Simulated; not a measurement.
Reactions of CH$_{7}$B$_{2}$ClSi, SMILES `CB(Cl)B[SiH3]`.

Isolated molecules relaxed with PBE0-D4/def2-TZVP; ΔE leaves out vibrations. CCSD(T)/CBS is the MP2 limit (def2-TZVPP, def2-QZVPP) plus CCSD(T) − MP2 in def2-TZVPP, frozen cores. This one scheme is used for every species. Functionals use def2-TZVPP. Elements past krypton have def2 core potentials. For Sn outer-core shells are correlated without core-valence functions, which leaves a few kJ/mol of doubt a bond. Each species was taken in one conformer, which may not be the lowest.

| reaction | ωB97M-V (kJ/mol) | B2PLYP (kJ/mol) | PBE-D4 (kJ/mol) |
| --- | --- | --- | --- |
| `CB(Cl)B[SiH3]` + `BN` → `BN[SiH3]` + `BB(C)Cl` | -43 | -45 | -20 |
| `CB(Cl)B[SiH3]` + `C[SiH](F)[SiH2]O` → `C[SiH](F)B[SiH3]` + `CB(Cl)[SiH2]O` | 25 | 27 | 31 |
| `CB(Cl)B[SiH3]` + `[OH][Sn][O][SiH3]` → `[SiH3][O][Sn][O][SiH3]` + `BB(C)Cl` | -109 | -111 | -81 |
| `CB(Cl)B[SiH3]` + `C[SiH2][AlH][OH]` → `C[SiH2][AlH][O][SiH3]` + `BB(C)Cl` | -113 | -117 | -86 |
| `CB(Cl)B[SiH3]` + `C=C(F)CF` → `CB(Cl)CF` + `C=C(F)B[SiH3]` | -57 | -57 | -51 |
| `CB(Cl)B[SiH3]` + `[AlH2][SiH3]` → `[SiH3][BH][AlH][SiH3]` + `CBCl` | 13 | 11 | 11 |

Q: Give the CCSD(T)/CBS values in the same order. (Estimate.)

A: the program gave: -43, 24, -109, -112, -55, 10 kJ/mol.

Largest T1 diagnostic: 0.016, for `[OH][Sn][O][SiH3]`.

Wall-clock times of runs on species here: PBE0-D4/def2-TZVP vibrational analysis (13 runs), 9 s to 11 min each. They ran on 2 to 4 threads of various AMD EPYC, Arm Neoverse and Intel Xeon processors (where recorded), plus one NVIDIA H100 GPU for one of the runs. Some shared hosts and GPUs; development build.
